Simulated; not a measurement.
Energy profile

The step: BHOF₂ ([OH][B]([F])[F]) + CH₄ → CH₃BF₂ ([CH3][B]([F])[F]) + H₂O; bonds formed: B1–C6, O2–H5; bonds broken: B1–O2, H5–C6 (atoms numbered as in the saddle structure below).

B1  (-0.361, -0.078, -0.718)
O2  (0.768, 0.940, -0.999)
F3  (-0.251, -1.178, -1.482)
F4  (-1.566, 0.548, -0.714)
H5  (0.682, 0.483, 0.143)
C6  (0.104, -0.502, 0.954)
H7  (0.396, 1.824, -1.091)
H8  (0.162, 0.215, 1.781)
H9  (0.911, -1.230, 1.028)
H10  (-0.845, -1.022, 1.099)
(Å)

Electronic energies by CCSD(T) at an estimated basis limit (MP2 extrapolated from triple and quadruple zeta, plus CCSD(T) − MP2 in triple zeta), on PBE0-D4/def2-TZVP structures; CH₅BF₂O, closed shell; no counterpoise correction. Computed with an electronic-structure code (basis: def2-TZVPP and def2-QZVPP); correlated methods freeze the cores. Extrapolation: Hartree–Fock as exp(−7.88 √X), correlation as X^−2.97.

(1) Give the profile in eV, counted from the separated reactants. (Judge from chemistry; the value comes from the calculation.)

T1 diagnostic: at most 0.013.

Answers

(1) By the calculation:
```
                                                                                                           point      eV
  separated: BHOF₂ (linked as [OH][B]([F])[F]; B1, O2, F3, F4, H7; singlet) + CH₄ (H5, C6, H8, H9, H10; singlet)   0.000
                                                                                                 start structure  -0.055
                                                                                                          saddle   2.506
                                                                                                   end structure   0.991
separated: CH₃BF₂ (linked as [CH3][B]([F])[F]; B1, F3, F4, C6, H8, H9, H10; singlet) + H₂O (O2, H5, H7; singlet)   1.213
```

For scale, one of the runs: CCSD(T)/def2-TZVPP, 225 basis functions, launched by `dft run in.yaml --threads 4 --pin off --events-out ev --progress --plain --max-ram 9574MiB`. Time: 2.1 min of wall clock on 4 CPU threads of an Arm Neoverse V1; the host was shared. Peak host memory: 4.1 GiB.
